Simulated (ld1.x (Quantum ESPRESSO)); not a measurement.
# Building the RRKJ potential for praseodymium (Pr) (PBE, scalar-relativistic).

Pr (Z = 59), norm-conserving RRKJ (Kleinman–Bylander form), made with ld1.x (Quantum ESPRESSO) 7.5 (PBE, scalar-relativistic). Core [Kr] 4d10, reference 4f3 5s2 5p6 5d1 6s1 6p0. Waves: 5s (bound): rc 1.95 bohr; 5p (bound): rc 2.40 bohr; 5d (bound): rc 4.00 bohr; 4f (bound): rc 0.90 bohr. Local part: all-electron potential smoothed inside 1.90 bohr (lloc = -1). Core correction: Bessel-smoothed model core inside 0.45 bohr. rho0 = 0.005.

Occupied shells without a wave of their own: 6s. They enter only through the test configuration that unscreens the potential, and ld1.x also counts them in the model core charge.

All-electron outer shells of the reference configuration (PBE, scalar-relativistic, ld1.x):

| shell | level (eV) | outermost node (bohr) | outermost maximum (bohr) |
| --- | --- | --- | --- |
| 4p | -214.24 | 0.32 | 0.60 |
| 4d | -109.48 | 0.30 | 0.64 |
| 5s | -37.86 | 0.74 | 1.35 |
| 5p | -20.38 | 0.79 | 1.54 |
| 6s | -3.04 | 1.82 | 3.95 |
| 5d | -1.37 | 0.91 | 2.33 |
| 6p | -1.04 | 2.20 | 5.39 |
| 4f | -0.21 | – | 0.69 |

Question: Estimate the cutoffs (Ry, on a coarse ladder) from which the occupation-weighted sum of valence levels, in a spherical-Bessel basis at the reference potential, stays within 10 and 1 mRy of its value at 400 Ry.

Answer: 230 Ry and 260 Ry.

Question: What does a ghost test show?

Answer: No extra level below or beside the all-electron valence levels (s, p, d, f tested).

Question: Which valence shell sets the plane-wave cutoff?

Answer: 4f: its level needs 260 Ry to come within 1 mRy, against 40 Ry for 5s.

Question: Tests: 4f3 5s2 5p6 5d0 6s2 6p0; 4f3 5s2 5p6 5d0 6s1 6p0; 4f3 5s2 5p6 5d0 6s0 6p0; 4f1 5s2 5p6 5d0 6s0 6p0; 4f2 5s2 5p6 5d1 6s2 6p0; 4f2 5s2 5p6 5d0 6s2 6p0; 4f4 5s2 5p6 5d0 6s0 6p0. Which has the largest error in its energy relative to the reference configuration, and how large is it?

Answer: 4f1 5s2 5p6 5d0 6s0 6p0, with -599 meV (all-electron minus pseudo) on +75.37 eV.

ld1.x takes every shell without a wave as core, so the model core holds the 6s electrons as well and exchange and correlation see them twice. This cancels in the reference configuration, but the file is broken for other ones, and its errors say nothing about a proper core correction.

Timing: the run behind this took 3.3 s of wall time on one thread (processor not recorded).
